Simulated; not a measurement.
Reaction (redistribution): `[SiH3]B(Cl)Cl` + `[CH3][Mo](=[NH])(=[NH])[OH]` → `OB([SiH3])Cl` + `[CH3][Mo](=[NH])(=[NH])[Cl]`

Isolated molecules relaxed with PBE0-D4/def2-TZVP; ΔE leaves out vibrations. CBS: MP2 limit from def2 TZ/QZ plus the TZ coupled-cluster correction, frozen cores. Elements past krypton have def2 core potentials. For Mo outer-core shells are correlated without core-valence functions, which leaves a few kJ/mol of doubt a bond. Each species was taken in one conformer, which may not be the lowest.

`[SiH3]B(Cl)Cl`:

```xyz
7

Si   -0.046    0.719    0.547
B     0.082   -0.902   -0.651
Cl   -0.892   -0.979   -2.097
Cl    1.138   -2.240   -0.290
H     0.323    1.927   -0.241
H    -1.454    0.869    1.004
H     0.848    0.607    1.727
```

`[CH3][Mo](=[NH])(=[NH])[OH]`:

```xyz
11

C    -0.619    0.222   -1.495
Mo    0.048   -0.103    0.482
N    -0.174    1.426    1.249
N     1.718   -0.501    0.299
O    -0.958   -1.474    1.312
H    -0.068    1.027   -1.981
H    -1.680    0.488   -1.461
H    -0.484   -0.699   -2.068
H     0.102    2.263    1.741
H     2.700   -0.308    0.442
H    -0.584   -2.341    1.480
```

`OB([SiH3])Cl`:

```xyz
8

O     1.432    0.060   -1.173
B     0.558   -0.485   -0.311
Si   -0.907    0.607    0.556
Cl    0.692   -2.215    0.081
H     2.082   -0.564   -1.517
H    -0.880    2.027    0.115
H    -0.748    0.554    2.035
H    -2.229    0.016    0.213
```

`[CH3][Mo](=[NH])(=[NH])[Cl]`:

Cartesian coordinates in Å:
```
C 1.495 -0.166 0.238
Mo -0.566 0.240 0.277
N -0.817 1.199 -1.126
N -1.288 -1.307 0.083
Cl -1.239 1.289 2.190
H 1.815 -0.666 -0.676
H 2.020 0.789 0.329
H 1.721 -0.806 1.096
H -1.254 1.395 -2.017
H -1.887 -1.968 -0.394
```

| species | CCSD(T)/CBS(def2) energy (Eh) |
| --- | --- |
| `[SiH3]B(Cl)Cl` | -1235.29546 |
| `[CH3][Mo](=[NH])(=[NH])[OH]` | -294.43560 |
| `OB([SiH3])Cl` | -851.31256 |
| `[CH3][Mo](=[NH])(=[NH])[Cl]` | -678.45796 |

Q: Work out ΔE.

A: ΔE = (-851.31256) + (-678.45796) − (-1235.29546) − (-294.43560) = -0.03946 Eh = -24.8 kcal/mol.

Largest T1 diagnostic among the species: 0.022, so the coupled-cluster value is less sure than usual.

From BLYP to BHLYP (50 % exact exchange), in def2-TZVPP and without D4, ΔE moves by −2.5 kcal/mol. Leaving LDA and LC-ωPBE aside and taking each functional with its dispersion term where it has one, the values, not all of them listed here, spread over 4.0 kcal/mol, from PBE-QIDH to revPBE-D4. At CCSD(T), def2-SVP lies −1.0 kcal/mol from the extrapolated value and def2-TZVPP +0.2 kcal/mol.

Wall-clock times of runs on species here (7 to 11 atoms): revPBE-D4/def2-TZVPP single point (4 runs), 1.3 to 2.4 s each; PBE-D4/def2-TZVPP single point (4 runs), 1.6 to 2.9 s each; PBE0-D4/def2-TZVPP single point (4 runs), 1.9 to 3.3 s each; CCSD(T)/def2-SVP single point (4 runs), 1.1 to 13 s each; CCSD(T)/def2-TZVPP single point (4 runs), 32 s to 5.3 min each; PBE0-D4/def2-TZVP vibrational analysis (4 runs), 57 s to 2.3 min each. They ran on 2 to 4 threads of various Arm Neoverse and Intel Xeon processors. The hosts were shared with other jobs. The program was a development build.
